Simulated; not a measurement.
The structure below was handed to an optimiser as a first guess. GeH3(tBu), multiplicity 3.

```xyz
17

Ge     0.6839     1.6541     0.2007
C     -0.0549    -0.1528    -0.0281
C     -0.2146    -0.7723     1.4084
C      0.8776    -1.0113    -0.8531
C     -1.4375    -0.0074    -0.6748
H      1.9679     1.7059     1.0338
H      1.1012     2.3074    -1.0947
H     -0.2150     2.6290     0.8251
H     -0.6676    -1.7594     1.2494
H      0.7380    -0.8175     1.8531
H     -0.9279    -0.1553     1.9533
H      1.8459    -1.0736    -0.4005
H      1.0310    -0.5611    -1.8650
H      0.4580    -2.0106    -1.0296
H     -1.2900     0.4126    -1.6724
H     -2.0430     0.6138    -0.1208
H     -1.8533    -1.0014    -0.7847
```
Charge 0, spin multiplicity 3.

### Question
Does this structure survive relaxation with PBE0/def2-TZVP, unrestricted, and what comes out?

### Answer
After 16 energy evaluations the energy has fallen by 101.4 kcal/mol and it ends as separated C4H9 + GeH3 (closest contact H7···H13 3.4 Å), SMILES C[C](C)C.[GeH3]. Against the intended bonding: No longer counted as bonds: Ge1–C2 (1.97 → 3.98 Å). The end point (C3): not proven a minimum (small imaginary modes left: 14i, 13i cm⁻¹).

Final geometry:
```xyz
17

Ge     1.2975     2.9779     0.3217
C     -0.2851    -0.6537    -0.0700
C     -0.3256    -0.9715     1.3801
C      0.8168    -1.2093    -0.8962
C     -1.5314    -0.2061    -0.7422
H      2.2136     1.9886     1.0648
H      1.2304     2.6541    -1.1819
H     -0.1087     3.0129     0.9474
H     -0.7415    -1.9758     1.5698
H      0.6739    -0.9606     1.8248
H     -0.9544    -0.2662     1.9314
H      1.7721    -1.1883    -0.3635
H      0.9351    -0.6604    -1.8350
H      0.6348    -2.2626    -1.1703
H     -1.3209     0.3055    -1.6860
H     -2.1130     0.4693    -0.1079
H     -2.1942    -1.0537    -0.9870
```

At this level the state lies 66.1 kcal/mol above the end found at multiplicity 1. At the end point <S²> = 2.01. Which piece holds the spin is not read from the run. Distances between the pieces and their soft modes are only loosely converged. Bonds are judged by distance (1.2 times the sum of covalent radii, 1.32 for bridging hydrogen, 1.5 where pieces are held stiffly; atoms across a flat four-ring of two O, N, S or halogen bridges, and doubly bridged s-block atoms, are not joined).
